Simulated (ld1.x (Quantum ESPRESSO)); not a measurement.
## An odd input for ld1.x (Quantum ESPRESSO) 7.5 (Co (Z = 27))

Command:

```bash
ld1.x < Co.in > Co.out
```

Input:

```
&input
   title='Co', zed=27., rel=1, dft='PBESOL', iswitch=3,
   config='[Ar] 3d6 4s0 4p0',
   nld=3, rlderiv=1.80, eminld=-12.0, emaxld=5.0, deld=0.04
 /
 &inputp
   pseudotype=2, lpaw=.true., tm=.true., lloc=-1, rcloc=1.20,
   nlcc=.true., new_core_ps=.true., rcore=0.75,
   which_augfun='BESSEL', rmatch_augfun=0.80,
   file_pseudopw='Co.UPF', file_wfcaegen='ae.wfc', file_wfcncgen='nc.wfc', file_beta='beta', file_chi='chi', file_wfcusgen='us.wfc'
 /
6
3S  1  0   2.00   0.00  1.10  1.15  0.0
4S  2  0   0.00   0.00  1.10  1.15  0.0
3P  2  1   6.00   0.00  1.10  1.25  0.0
4P  3  1   0.00   0.00  1.10  1.25  0.0
3D  3  2   6.00   0.00  1.35  1.65  0.0
3D  3  2   0.00  -3.00  1.35  1.65  0.0
 &test
   configts(1)='3s2 3p6 3d6 4s0 4p0'
 /
```

This is an input that runs to its end, with one change: pseudotype changed from 3 to 2. The unchanged file is no sound one. The ghost test of this file was not conclusive. Its overlap operator is not positive definite in a basis up to 400 Ry (lowest eigenvalue s -0.27), so the file is unfit for use: the generalised eigenproblem breaks down once the basis is large enough, and its test numbers describe a broken file.

Question: How does the run end?

Answer: The program refuses the input: "ld1_readin: please start from a US for generating a PAW dataset".

```
Program LD1 v.7.5

 %%%%%%%%%%%%%%%%%%%%%%%%%%%%%%%%%%%%%%%%%%%%%%%%%%%%%%%%%%%%%%%%%%%%%%%%%%%%%%
     Error in routine ld1_readin (2):
     please start from a US for generating a PAW dataset
 %%%%%%%%%%%%%%%%%%%%%%%%%%%%%%%%%%%%%%%%%%%%%%%%%%%%%%%%%%%%%%%%%%%%%%%%%%%%%%

     stopping ...
```
